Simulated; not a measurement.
A set of 12 reactions (redistribution), with CCSD(T)/CBS values in kJ/mol:

```json
{"reaction": "`FC([SiH3])[SeH]` + `CO[Si](N)(F)F` → `N[Si](F)(F)[SiH3]` + `COC(F)[SeH]`", "ΔE": "159.8"}
{"reaction": "`[NH2][GaH][SiH2]O` + `C=C[SiH2]O` → `C=C[SiH2][SiH2]O` + `[NH2][GaH][OH]`", "ΔE": "45.9"}
{"reaction": "`C[O][Sn][F]` + `[OH][SnH2][F]` → `[F][Sn][F]` + `C[O][SnH2][OH]`", "ΔE": "11.3"}
{"reaction": "`CO[SiH](F)O[SiH3]` + `C[SiH](C)S[SiH2]Cl` → `CO[SiH](F)S[SiH2]Cl` + `C[SiH](C)O[SiH3]`", "ΔE": "26.4"}
{"reaction": "`[CH3][In]([CH3])[F]` + `CC1=CC(C(F)(F)F)=[O+][Ti-]([OH])([OH])([OH])[O]1` → `CC1=CC(C(F)(F)F)=[O+][In-]([CH3])([CH3])[O]1` + `[OH][Ti]([OH])([OH])[F]`", "ΔE": "-64.0"}
{"reaction": "`CBC(C)F` + `Cl[SiH2]Br` → `BC(C)F` + `C[SiH](Cl)Br`", "ΔE": "-0.3"}
{"reaction": "`CO[SiH](F)O[SiH3]` + `COBS` → `[SiH3]OBS` + `CO[SiH](F)OC`", "ΔE": "27.0"}
{"reaction": "`[BH2][AlH][SiH3]` + `C[CH2][AlH][I]` → `C[CH2][AlH][AlH][SiH3]` + `BI`", "ΔE": "60.0"}
{"reaction": "`C=C[SiH](O)Cl` + `C=C[SiH](O)[SiH](O)O` → `C=C[Si@H](O)[Si@@H](O)Cl` + `C=C[SiH](O)O`", "ΔE": "-4.6"}
{"reaction": "`CO[SiH](F)[O][GeH3]` + `COB(O)O` → `CO[SiH](F)OC` + `OB(O)[O][GeH3]`", "ΔE": "13.5"}
{"reaction": "`C[B]([GaH2])CO` + `C[SiH](N)O` → `C[SiH](N)[GaH2]` + `CB(O)CO`", "ΔE": "-22.4"}
{"reaction": "`C[SiH](O)CS` + `C[O][Al]([OH])[F]` → `C[SiH](F)CS` + `C[O][Al]([OH])[OH]`", "ΔE": "3.2"}
```

Calculated with an electronic-structure code (gas phase, PBE0-D4/def2-TZVP geometries, no zero-point term in ΔE). CCSD(T)/CBS is the MP2 limit (def2-TZVPP, def2-QZVPP) plus CCSD(T) − MP2 in def2-TZVPP, frozen cores. This one scheme is used for every species. Functionals use def2-TZVPP. B3LYP here is the variant with VWN-RPA as its local correlation; programs differ in this. def2 core potentials past Kr. For Br, Ga, Ge, I, In, Se, Sn, Ti outer-core shells are correlated without core-valence functions, which leaves a few kJ/mol of doubt a bond. Scalar relativity is left out up to krypton. One conformer a species, not always the lowest. Close contacts that the SMILES don't draw, and that count in the energies: O···Ga 2.33 Å in `C[B]([GaH2])CO`.

Q: Give the mean, mean absolute and largest difference (level minus CCSD(T)/CBS, kJ/mol) for: r2SCAN-D4, PBE0-D4, ωB97X-V, ωB97M-V, B2PLYP, PBE0, B3LYP, HF/def2-TZVPP, SCS-MP2/def2-TZVPP, HF/def2-QZVPP, SCS-MP2/def2-QZVPP, HF/CBS(def2), MP2/CBS(def2), CCSD/CBS(def2). (Estimate.)

A: the program gave:
```csv
level,mean,mean absolute,largest
r2SCAN-D4,-1.4,2.6,-11.2
PBE0-D4,-3.8,4.6,-19.7
ωB97X-V,-2.9,3.7,-13.9
ωB97M-V,-0.3,3.0,8.5
B2PLYP,-1.5,2.6,-6.6
PBE0,-4.2,5.2,-20.9
B3LYP,-2.6,4.5,-12.7
HF/def2-TZVPP,-0.3,5.2,13.6
SCS-MP2/def2-TZVPP,-0.9,2.0,-11.0
HF/def2-QZVPP,0.0,5.5,13.6
SCS-MP2/def2-QZVPP,0.0,2.2,-8.8
HF/CBS(def2),0.1,5.5,13.6
MP2/CBS(def2),1.1,2.8,10.1
CCSD/CBS(def2),0.2,1.4,3.8
```

The largest T1 diagnostic in the set is 0.023, for `[OH][Ti]([OH])([OH])[F]` (customary mark 0.02).

CCSD(T)/CBS is a level of theory with its own doubt, and the functionals carry their triple-zeta basis error, so these figures describe this set and don't rank the functionals.

Wall-clock times of runs on species here (3 to 23 atoms): PBE0-D4/def2-TZVPP single point (46 runs), 0.55 to 12 s each on 2 to 11 threads, plus one NVIDIA H100 GPU for 11 of the runs; wB97X-V/def2-TZVPP single point (46 runs), 1.6 to 16 s each on 2 to 11 threads, plus one NVIDIA H100 GPU for 11 of the runs; wB97M-V/def2-TZVPP single point (46 runs), 2.2 to 23 s each on 2 to 11 threads, plus one NVIDIA H100 GPU for 11 of the runs; MP2/def2-QZVPP single point (42 runs), 3.7 to 40 s each on 2 to 11 threads, plus one NVIDIA H100 GPU for 12 of the runs; PBE0-D4/def2-TZVP relaxation (46 runs), 3.4 s to 2.8 min each on 2 to 11 threads, plus one NVIDIA H100 GPU for 12 of the runs; PBE0-D4/def2-TZVP vibrational analysis (26 runs), 7.5 s to 4 min each on 2 to 4 threads, plus one NVIDIA H100 GPU for 2 of the runs. They ran on various AMD EPYC, Arm Neoverse and Intel Xeon processors (where recorded). Some hosts and some GPUs were shared with other jobs. The program was a development build.
